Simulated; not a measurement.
The numbers below are computed, except where a source is named.
Am I, configuration [Rn] 5f7 7s1 6d1 (not the ground configuration). Level of theory: scalar-relativistic Kohn-Sham, exchange-only r2SCAN, spin-polarised, spherical densities, finite nucleus; open shells are filled with parallel spins first (spin-orbit coupling, left out, can overturn this in heavy ions); meta-GGA in the generalised Kohn-Sham scheme; Fermi nuclear charge, rms radius 5.9048 fm (a radial shooting solver on a logarithmic mesh with Libxc functionals).

Radial electron density D(r) = 4 pi r^2 rho(r):

| r (bohr) | D(r) (e/bohr) | spin D(r) |
|---|---|---|
| 0.0007405 | 17.75 | 0.000255 |
| 0.0008759 | 22.08 | 0.000315 |
| 0.001036 | 27.32 | 0.000386 |
| 0.001226 | 33.60 | 0.000470 |
| 0.001462 | 41.42 | 0.000571 |
| 0.001729 | 50.14 | 0.000679 |
| 0.002045 | 60.11 | 0.000795 |
| 0.002419 | 71.24 | 0.000915 |
| 0.002862 | 83.31 | 0.00103 |
| 0.003386 | 95.90 | 0.00112 |
| 0.004005 | 108.4 | 0.00117 |
| 0.004738 | 119.9 | 0.00116 |
| 0.005604 | 129.5 | 0.00106 |
| 0.00663 | 136.0 | 0.000838 |
| 0.007905 | 138.7 | 0.000450 |
| 0.009352 | 137.1 | -0.0000733 |
| 0.01106 | 132.2 | -0.000718 |
| 0.01309 | 126.0 | -0.00142 |
| 0.01548 | 121.7 | -0.00207 |
| 0.01831 | 122.9 | -0.00254 |
| 0.02166 | 132.1 | -0.00277 |
| 0.02562 | 149.2 | -0.00279 |
| 0.03031 | 169.4 | -0.00282 |
| 0.03586 | 184.9 | -0.00316 |
| 0.04242 | 188.0 | -0.00378 |
| 0.05058 | 176.0 | -0.00310 |
| 0.05983 | 158.3 | 0.00376 |
| 0.07078 | 149.1 | 0.0276 |
| 0.08372 | 157.3 | 0.0880 |
| 0.09904 | 175.4 | 0.212 |
| 0.1172 | 182.3 | 0.430 |
| 0.1386 | 163.9 | 0.748 |
| 0.1639 | 131.7 | 1.12 |
| 0.1939 | 113.5 | 1.44 |
| 0.2294 | 121.2 | 1.51 |
| 0.2736 | 133.6 | 1.18 |
| 0.3236 | 121.7 | 0.562 |
| 0.3828 | 88.34 | 0.0353 |
| 0.4528 | 58.17 | 0.108 |
| 0.5357 | 45.67 | 1.12 |
| 0.6337 | 43.30 | 2.97 |
| 0.7496 | 38.47 | 4.89 |
| 0.8867 | 29.35 | 6.05 |
| 1.049 | 20.88 | 6.13 |
| 1.241 | 15.47 | 5.24 |
| 1.468 | 11.81 | 3.87 |
| 1.75 | 8.277 | 2.50 |
| 2.07 | 5.170 | 1.58 |
| 2.449 | 2.875 | 1.07 |
| 2.897 | 1.544 | 0.829 |
| 3.427 | 0.8993 | 0.680 |
| 4.054 | 0.5836 | 0.533 |
| 4.796 | 0.3813 | 0.373 |
| 5.673 | 0.2247 | 0.224 |
| 6.711 | 0.1131 | 0.113 |
| 7.939 | 0.04820 | 0.0482 |
| 9.467 | 0.01692 | 0.0169 |
| 11.2 | 0.005517 | 0.00552 |
| 13.25 | 0.001601 | 0.00160 |
| 15.67 | 0.0004004 | 0.000400 |

D(r) has 4 maxima, at r = 0.00803, 0.0404, 0.113, 0.278 bohr, and minima at 0.0164, 0.0713, 0.199 bohr, inside which lie 1.83, 10.80, 30.13 electrons.

The run behind this took 0.43 s (wall time) on one thread (processor not recorded).
